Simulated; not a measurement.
Born–Oppenheimer molecular dynamics of CH5BNO (9 atoms, charge 1, multiplicity 1). It starts at the highest image of a converged band. Of that band: Neighbouring images differ by up to 1.4 eV, so the band resolves the path poorly. A vibrational analysis at the climbing image gives one clearly imaginary mode, 1778i cm⁻¹: a first-order saddle point.

All numbers below come from RKS r2SCAN/6-31G.

```
ensemble                      : NVE (velocity Verlet)
time step                     : 0.5 fs
steps asked                   : 200
starting velocities drawn for : 300 K
seed                          : 6857
```

Frames 1 fs apart, positions in Å.

Velocities at 15 fs (Å/ps):

```
B 9.08 -3.83 2.37
N -5.01 -3.94 4.09
C -5.41 -0.94 9.79
O -0.85 2.25 -0.93
H -24.93 5.66 -10.51
H -16.51 -12.86 -2.49
H 3.21 9.71 22.94
H 62.27 45.61 -137.00
H 26.12 23.14 -57.09
```

```xyz
9
Properties=species:S:1:pos:R:3 time_fs=15 energy_less_start_eV=-1.532 T=1994
B -0.085 1.013 -0.917
N 0.648 -0.272 -0.597
C 0.328 -0.993 0.548
O -0.547 -0.612 1.356
H 0.295 1.589 -1.943
H -0.910 1.462 -0.198
H 1.311 -0.574 -1.306
H 1.301 -1.996 0.209
H -1.010 0.270 1.170
9
Properties=species:S:1:pos:R:3 time_fs=16 energy_less_start_eV=-0.973 T=1377
B -0.076 1.009 -0.915
N 0.642 -0.275 -0.593
C 0.325 -0.995 0.555
O -0.548 -0.610 1.356
H 0.267 1.592 -1.948
H -0.927 1.449 -0.200
H 1.316 -0.566 -1.281
H 1.346 -1.943 0.088
H -0.983 0.290 1.114
9
Properties=species:S:1:pos:R:3 time_fs=17 energy_less_start_eV=-0.665 T=1038
B -0.065 1.005 -0.915
N 0.634 -0.276 -0.587
C 0.328 -0.999 0.557
O -0.550 -0.608 1.357
H 0.236 1.590 -1.944
H -0.944 1.436 -0.201
H 1.325 -0.565 -1.255
H 1.358 -1.881 0.003
H -0.955 0.302 1.062
9
Properties=species:S:1:pos:R:3 time_fs=18 energy_less_start_eV=-0.629 T=997
B -0.054 1.002 -0.915
N 0.624 -0.275 -0.582
C 0.335 -1.005 0.553
O -0.553 -0.605 1.358
H 0.203 1.583 -1.931
H -0.959 1.421 -0.203
H 1.338 -0.569 -1.230
H 1.339 -1.816 -0.040
H -0.925 0.306 1.016
9
Properties=species:S:1:pos:R:3 time_fs=19 energy_less_start_eV=-0.849 T=1239
B -0.043 0.998 -0.916
N 0.612 -0.271 -0.576
C 0.347 -1.012 0.544
O -0.556 -0.602 1.360
H 0.170 1.574 -1.915
H -0.968 1.404 -0.207
H 1.354 -0.575 -1.206
H 1.290 -1.755 -0.039
H -0.897 0.302 0.977
9
Properties=species:S:1:pos:R:3 time_fs=20 energy_less_start_eV=-1.269 T=1699
B -0.033 0.995 -0.917
N 0.599 -0.265 -0.570
C 0.363 -1.020 0.532
O -0.559 -0.599 1.362
H 0.140 1.565 -1.899
H -0.972 1.385 -0.214
H 1.369 -0.581 -1.183
H 1.214 -1.704 0.009
H -0.871 0.292 0.947
9
Properties=species:S:1:pos:R:3 time_fs=21 energy_less_start_eV=-1.653 T=2113
B -0.025 0.991 -0.917
N 0.587 -0.257 -0.566
C 0.381 -1.028 0.516
O -0.562 -0.596 1.364
H 0.116 1.560 -1.889
H -0.968 1.366 -0.222
H 1.379 -0.584 -1.159
H 1.119 -1.672 0.104
H -0.850 0.278 0.925
9
Properties=species:S:1:pos:R:3 time_fs=22 energy_less_start_eV=-1.671 T=2148
B -0.019 0.988 -0.916
N 0.575 -0.249 -0.562
C 0.397 -1.034 0.499
O -0.563 -0.595 1.365
H 0.099 1.559 -1.890
H -0.959 1.346 -0.231
H 1.381 -0.583 -1.134
H 1.028 -1.681 0.232
H -0.835 0.263 0.911
9
Properties=species:S:1:pos:R:3 time_fs=23 energy_less_start_eV=-2.154 T=2682
B -0.015 0.986 -0.915
N 0.565 -0.239 -0.560
C 0.408 -1.033 0.483
O -0.562 -0.595 1.366
H 0.089 1.563 -1.900
H -0.946 1.327 -0.240
H 1.375 -0.576 -1.111
H 0.978 -1.765 0.376
H -0.829 0.251 0.905
9
Properties=species:S:1:pos:R:3 time_fs=24 energy_less_start_eV=-2.948 T=3527
B -0.013 0.984 -0.914
N 0.558 -0.231 -0.559
C 0.413 -1.026 0.468
O -0.560 -0.597 1.366
H 0.087 1.570 -1.918
H -0.931 1.311 -0.247
H 1.364 -0.567 -1.092
H 0.968 -1.919 0.534
H -0.832 0.243 0.907
9
Properties=species:S:1:pos:R:3 time_fs=25 energy_less_start_eV=-2.674 T=3244
B -0.014 0.985 -0.913
N 0.554 -0.224 -0.560
C 0.415 -1.018 0.456
O -0.556 -0.599 1.364
H 0.093 1.577 -1.938
H -0.918 1.300 -0.250
H 1.352 -0.554 -1.081
H 0.963 -2.086 0.699
H -0.846 0.242 0.918
9
Properties=species:S:1:pos:R:3 time_fs=26 energy_less_start_eV=-1.931 T=2435
B -0.017 0.987 -0.914
N 0.552 -0.219 -0.561
C 0.414 -1.010 0.448
O -0.551 -0.603 1.362
H 0.106 1.582 -1.956
H -0.910 1.296 -0.246
H 1.342 -0.542 -1.081
H 0.946 -2.225 0.857
H -0.870 0.245 0.938
```

Of the whole run (100 fs, mean temperature of the second half 2299 K): The conserved energy wandered by up to 5.3 meV per atom (net -0.5 meV per atom), which is poor conservation. The kinetic energy rose, since the run started high on the potential surface and went downhill. A run of 0.1 ps of so small a system gives no equilibrium averages. The orbitals stay closed-shell, which can raise the energy where a bond breaks towards radicals; this wasn't checked here. Limits of this set-up: no polarisation functions.

The run took 3.5 min on 1 thread of AMD EPYC 9R45 96-Core Processor (Zen 5), with other jobs on the host, peak memory 0.13 GiB.
